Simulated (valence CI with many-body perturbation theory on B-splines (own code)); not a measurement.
## E1 line list for Rg IX

Level of theory: valence CI with perturbative core correlation (CI+MBPT): three valence electrons over a frozen Dirac-Fock core [Rn] 5f14, a basis of 7 s, 7 p, 8 d, 6 f, 4 g, 1 h functions for each j, with the one-electron correlation potential Σ1 (screened to all orders), the two-electron term Σ2, the three-electron term Σ3, Breit, model QED; selected single and double excitations, second order for the rest (own B-spline code, finite nucleus).

No measured spectrum was set against this ion. As an estimate, terms of the open shell hold to 2 to 4 % of their energy, and close levels can change places; different configurations can be misplaced against each other by 1,000 to 8,000 cm⁻¹. The list stops below the first excitations out of the core. The start configuration was taken from a lighter ion of the sequence.

Lines 1 to 50 of 267 in falling wavelength, among levels below 295860 cm⁻¹, chosen from the strongest by gf and those to the six lowest levels. Wavelengths and rates use the calculated energies, so an error of 2000 cm⁻¹ moves a line at 1386 nm by 28 % and its rate by three times that or more. Electric multipoles are in the length gauge, E1 and E2 with the static RPA response of the core. Weak lines are less certain than strong ones. Lines between different terms over intervals too small for the method are left out, as are lines whose strength nearly cancels. The highest levels of a list are the least certain.

Levels are named by their leading jj configuration (3d3/2^4 stands for four electrons in 3d with j = 3/2), which in mixed levels can hold well under half, so a name can repeat and another be missing. Letters in brackets count levels of one name in rising energy.

```csv
λ vac (nm),Upper,Lower,A (s⁻¹),S (a.u.)
1386,(6d5/2^2 7p1/2) J=7/2,(6d5/2 7s^2) J=5/2,5.05e+02,5.31e-03
1294,(6d3/2 6d5/2 7p1/2) J=3/2 [a],(6d3/2 7s^2) J=3/2,4.17e+02,1.78e-03
1077,(6d3/2^2 7p1/2) J=5/2,(6d5/2^2 7s) J=3/2,1.02e+01,3.76e-05
1000,(6d3/2 6d5/2 7p1/2) J=1/2,(6d3/2 7s^2) J=3/2,2.66e+01,2.63e-05
791.2,(6d3/2 6d5/2 7p1/2) J=5/2 [b],(6d3/2 7s^2) J=3/2,1.65e+02,2.42e-04
725.0,(6d3/2 7s^2) J=3/2,(6d3/2^2 7p1/2) J=1/2,2.20e+04,1.65e-02
608.9,(6d3/2^2 7p1/2) J=5/2,(6d5/2^2 7s) J=7/2,1.80e+01,1.20e-05
602.8,(6d3/2^2 7p1/2) J=1/2,(6d5/2^2 7s) J=1/2,8.62e+00,1.86e-06
589.0,(6d3/2 6d5/2 7p1/2) J=3/2 [b],(6d3/2 7s^2) J=3/2,5.45e+02,2.20e-04
537.4,(6d5/2 7s^2) J=5/2,(6d3/2 6d5/2 7p1/2) J=3/2 [b],7.61e+04,3.50e-02
524.5,(6d3/2^2 7p1/2) J=3/2,(6d5/2^2 7s) J=3/2,2.74e+03,7.82e-04
522.9,(6d3/2^2 7p1/2) J=5/2,(6d5/2^2 7s) J=5/2,2.49e+01,1.05e-05
515.2,(6d5/2 7s^2) J=5/2,(6d3/2 6d5/2 7p1/2) J=7/2 [b],2.05e+05,8.29e-02
435.8,(6d5/2 7s^2) J=5/2,(6d3/2 6d5/2 7p1/2) J=5/2 [b],2.32e+05,5.69e-02
364.1,(6d3/2 7s^2) J=3/2,(6d3/2^2 7p1/2) J=3/2,7.77e+05,7.41e-02
359.0,(6d5/2 7s^2) J=5/2,(6d3/2 6d5/2 7p1/2) J=3/2 [a],1.40e+04,1.92e-03
345.9,(6d3/2^2 7p1/2) J=3/2,(6d5/2^2 7s) J=5/2,2.66e+03,2.17e-04
305.4,(6d3/2^2 7p1/2) J=1/2,(6d5/2^2 7s) J=3/2,7.32e+04,2.06e-03
289.3,(6d5/2 7s^2) J=5/2,(6d3/2 6d5/2 7p1/2) J=5/2 [a],2.61e+05,1.87e-02
281.8,(6d5/2 7s^2) J=5/2,(6d3/2 6d5/2 7p1/2) J=7/2 [a],6.43e+04,4.26e-03
268.5,(6d3/2 7s^2) J=3/2,(6d3/2^2 7p1/2) J=5/2,3.68e+05,1.41e-02
262.4,(6d3/2 6d5/2 7p1/2) J=3/2 [a],(6d5/2^2 7s) J=1/2,2.00e+05,7.12e-03
247.7,(6d3/2 6d5/2 7p1/2) J=1/2,(6d5/2^2 7s) J=1/2,9.90e+04,1.49e-03
213.9,(6d3/2^2 7p1/2) J=5/2,(6d3/2 6d5/2 7s) J=7/2 [b],4.22e+04,1.22e-03
211.9,(6d3/2^2 7p1/2) J=5/2,(6d3/2 6d5/2 7s) J=3/2 [b],9.21e+05,2.59e-02
211.2,(6d3/2 6d5/2 7p1/2) J=3/2 [b],(6d5/2^2 7s) J=1/2,1.71e+05,3.18e-03
210.3,(6d3/2 6d5/2 7p1/2) J=5/2 [a],(6d5/2^2 7s) J=3/2,6.85e+05,1.89e-02
197.3,(6d3/2^2 7p1/2) J=3/2,(6d3/2 6d5/2 7s) J=1/2,4.18e+05,6.34e-03
188.7,(6d3/2^2 7p1/2) J=5/2,(6d3/2 6d5/2 7s) J=5/2 [b],2.46e+06,4.90e-02
186.0,(6d3/2 6d5/2 7p1/2) J=7/2 [a],(6d5/2^2 7s) J=7/2,1.87e+06,4.76e-02
184.3,(6d3/2 6d5/2 7p1/2) J=3/2 [a],(6d5/2^2 7s) J=3/2,1.89e+05,2.33e-03
182.8,(6d3/2 6d5/2 7p1/2) J=5/2 [a],(6d5/2^2 7s) J=7/2,2.72e+06,4.93e-02
177.1,(6d3/2 6d5/2 7p1/2) J=7/2 [a],(6d5/2^2 7s) J=5/2,7.36e+05,1.61e-02
176.9,(6d3/2 6d5/2 7p1/2) J=1/2,(6d5/2^2 7s) J=3/2,7.14e+06,3.90e-02
175.5,(6d3/2^2 7p1/2) J=3/2,(6d3/2 6d5/2 7s) J=3/2 [b],2.57e+04,2.75e-04
174.4,(6d3/2^2 7p1/2) J=5/2,(6d3/2 6d5/2 7s) J=3/2 [a],2.12e+05,3.33e-03
174.2,(6d3/2 6d5/2 7p1/2) J=5/2 [a],(6d5/2^2 7s) J=5/2,1.05e+05,1.64e-03
169.0,(6d3/2 6d5/2 7p1/2) J=5/2 [b],(6d5/2^2 7s) J=3/2,2.68e+06,3.83e-02
161.6,(6d3/2^2 7p1/2) J=5/2,(6d3/2 6d5/2 7s) J=5/2 [a],5.25e+06,6.56e-02
159.3,(6d3/2^2 7p1/2) J=3/2,(6d3/2 6d5/2 7s) J=5/2 [b],5.59e+06,4.46e-02
158.6,(6d5/2 7s^2) J=5/2,(6d3/2^2 7p1/2) J=3/2,6.65e+04,7.86e-04
157.5,(6d3/2 6d5/2 7p1/2) J=3/2 [b],(6d5/2^2 7s) J=3/2,2.56e+06,1.97e-02
157.3,(6d3/2 6d5/2 7p1/2) J=7/2 [a],(6d5/2^2 7s) J=9/2,2.62e+05,4.02e-03
156.0,(6d3/2 6d5/2 7p1/2) J=3/2 [a],(6d5/2^2 7s) J=5/2,3.18e+06,2.38e-02
155.4,(6d3/2^2 7p1/2) J=1/2,(6d3/2 6d5/2 7s) J=1/2,1.98e+07,7.34e-02
152.7,(6d3/2 6d5/2 7p1/2) J=9/2,(6d5/2^2 7s) J=7/2,2.59e+06,4.55e-02
150.8,(6d3/2 6d5/2 7p1/2) J=5/2 [b],(6d5/2^2 7s) J=7/2,1.10e+05,1.12e-03
149.0,(6d3/2^2 7p1/2) J=3/2,(6d3/2 6d5/2 7s) J=3/2 [a],2.56e+04,1.67e-04
148.7,(6d3/2^2 7p1/2) J=5/2,(6d3/2 6d5/2 7s) J=7/2 [a],6.02e+04,5.86e-04
144.9,(6d3/2 6d5/2 7p1/2) J=5/2 [b],(6d5/2^2 7s) J=5/2,1.46e+06,1.31e-02
```

The run behind this took 82 s of wall time on one thread of Arm Neoverse V1. The host was shared with other jobs, which can slow a run.
